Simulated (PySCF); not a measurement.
CH5InO (SMILES [CH3][InH][OH]), singlet, at a GFN2-xTB geometry (such geometries of metal compounds can be far from the true shape) (all electrons, no relativity); CASSCF(8,9)/STO-3G in PySCF.

Starting point, a job that works:

Here is a job for PySCF.
```python
from pyscf import gto, scf, mcscf
import numpy

mol = gto.M(
    atom='''
In   -0.210068   -0.164095   -0.133819
H    -1.375065   -1.279275   -0.774975
C     0.406800    1.911988   -0.534761
H     0.857599    1.995756   -1.519972
H     1.143409    2.106356    0.241041
H    -0.432129    2.597317   -0.451358
O     0.862691   -0.884386    1.327399
H     0.757187   -1.776317    1.651779
''',
    basis='sto-3g',
    charge=0,
    spin=0,
    verbose=4,
)

mf = scf.RHF(mol)
mf.kernel()
mc = mcscf.CASSCF(mf, 9, 8)
mc.fix_spin_(ss=0.0)
mc.kernel()
occ = numpy.linalg.eigvalsh(mc.fcisolver.make_rdm1(mc.ci, mc.ncas, mc.nelecas))[::-1]
ss = mc.fcisolver.spin_square(mc.ci, mc.ncas, mc.nelecas)[0]
print('natural occupations', occ.round(4), ' <S^2>', round(ss, 4))
```

It converges to -5797.08875 Eh.

Edit:
```diff
 mf.kernel()
-mc = mcscf.CASSCF(mf, 9, 8)
+mc = mcscf.CASSCF(mf, 9, 9)
 mc.fix_spin_(ss=0.0)
```

Task: What happens when this is run?

Result: The active electrons leave an odd number for the core. The run stops with an error: `AssertionError`.

Edit:
```diff
 mf.kernel()
-mc = mcscf.CASSCF(mf, 9, 8)
+mc = mcscf.CASSCF(mf, 8, 9)
 mc.fix_spin_(ss=0.0)
```

Task: What does the program do after this edit?

Result: The numbers of orbitals and electrons are swapped; PySCF takes orbitals first. The run stops with an error: `AssertionError`.
